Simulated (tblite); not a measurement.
C3H10N2Si.
Atom-mapped SMILES: `[CH3:1][N:2]1[CH2:3][CH2:4][NH:5][SiH2:6]1` (hydrogens: H7, H8, H9 on C1; H10, H11 on C3; H12, H13 on C4; H14 on N5; H15, H16 on Si6)

Geometry (GFN2-xTB, Å), atoms numbered from 1 in this order:
```xyz
16
C3H10N2Si angstrom
C      2.0481   -0.3792   -0.1140
N      0.6657   -0.1283    0.1679
C     -0.2734   -0.8795   -0.6322
C     -1.6661   -0.4979   -0.1382
N     -1.5912    0.9086    0.1958
Si    -0.0111    1.3570    0.7090
H      2.3162   -0.1214   -1.1478
H      2.6608    0.2148    0.5595
H      2.2787   -1.4382    0.0403
H     -0.0920   -1.9542   -0.5143
H     -0.1685   -0.6320   -1.6996
H     -2.4198   -0.6665   -0.9146
H     -1.9305   -1.1096    0.7357
H     -2.4333    1.2784    0.6029
H      0.2851    1.4630    2.1429
H      0.3237    2.5941   -0.0047
```

Method: GFN2-xTB as coded in tblite; computed harmonic values from a numerical Hessian at the method's own geometry, unscaled. The method is semi-empirical: single wavenumbers can be off by several per cent or more. Modes of hydrogen on silicon can be 10 to 20 % off. One conformer, not necessarily the lowest.

Harmonic wavenumbers (cm⁻¹): 115.9, 164.5, 189.8, 239.0, 300.6, 397.7, 480.5, 499.1, 559.0, 602.7, 689.3, 726.3, 828.8, 860.3, 890.8, 981.6, 1049.2, 1078.8, 1114.9, 1133.0, 1166.2, 1183.0, 1229.4, 1259.4, 1266.3, 1337.3, 1369.4, 1420.3, 1486.2, 1492.1, 1501.4, 1509.1, 2189.5, 2237.4, 2835.6, 2861.2, 2869.4, 2913.3, 2927.0, 2937.8, 3032.1, 3487.0.

A = 4440, B = 2934, C = 1892 MHz; mass 102.061 u (most abundant isotopes); point group C1, symmetry number 1.

Problem. What is the zero-point energy?

Solution. ½Σν̃ = 28706 cm⁻¹ = 82.08 kcal/mol.

Problem. Give the ideal-gas entropy at 273.15 K and 1 bar in the rigid-rotor, harmonic-oscillator model (classical rotation).

Solution. Translation 39.37, rotation 26.71, vibration 14.37: S = 80.4 cal/(mol K).

Problem. And Cp and H(273.15 K) − H(0)?

Solution. Cp = 27.58 cal/(mol K), of which vibrations give 19.63 (their classical limit is 42 R = 83.5); H(273.15 K) − H(0) = 4.55 kcal/mol without the zero-point energy, 2.38 from vibrations.

Problem. How do the functions run with temperature in this model?

Solution. 
| T (K) | S (cal/(mol K)) | Cp (cal/(mol K)) | H − H(0) (kcal/mol) | G − H(0) (kcal/mol) | ln q(vib) |
| --- | --- | --- | --- | --- | --- |
| 100 | 61.0 | 13.7 | 1.00 | -5.10 | 0.43 |
| 200 | 72.9 | 21.5 | 2.76 | -11.81 | 1.72 |
| 300 | 83.1 | 29.9 | 5.32 | -19.62 | 3.29 |
| 500 | 102.2 | 45.5 | 12.92 | -38.18 | 6.76 |
| 800 | 127.3 | 61.1 | 29.11 | -72.72 | 12.19 |
| 1000 | 141.7 | 67.9 | 42.05 | -99.64 | 15.70 |

q(vib) and H(0) count from the zero-point level.

Problem. Which modes carry the vibrational entropy at 273.15 K?

Solution. 115.9 cm⁻¹: 3.00; 164.5 cm⁻¹: 2.33; 189.8 cm⁻¹: 2.07; 239.0 cm⁻¹: 1.66; 300.6 cm⁻¹: 1.27; 397.7 cm⁻¹: 0.85 cal/(mol K); the other 36 give 3.20 together.

Problem. Blend soft modes into free rotors: weight 1/[1 + (100 cm⁻¹/ν̃)⁴] for the oscillator and the rest for a rotor with moment μB/(μ + B), μ = h/(8π²ν), B = 10⁻⁴⁴ kg m². What vibrational entropy results?

Solution. 14.25 cal/(mol K) in place of 14.37, which changes −T·S at 273.15 K by +0.03 kcal/mol.

Problem. What must be added to the electronic energy to get the Gibbs energy at 273.15 K and 1 bar?

Solution. ZPE + [H(273.15 K) − H(0)] − T·S = 82.08 + 4.55 − 21.97 = 64.66 kcal/mol.

Hindered rotation and anharmonicity are outside this model. Other conformers, if any are populated, would add a mixing term that is left out. The structure is chiral; the term R ln 2 for an equal mix with its mirror image is left out.

Cost: the GFN2-xTB harmonic vibrations run behind this (16 atoms in its input) took 0.47 s on one thread of Arm Neoverse V1. The host was shared with other jobs, which can slow a run.
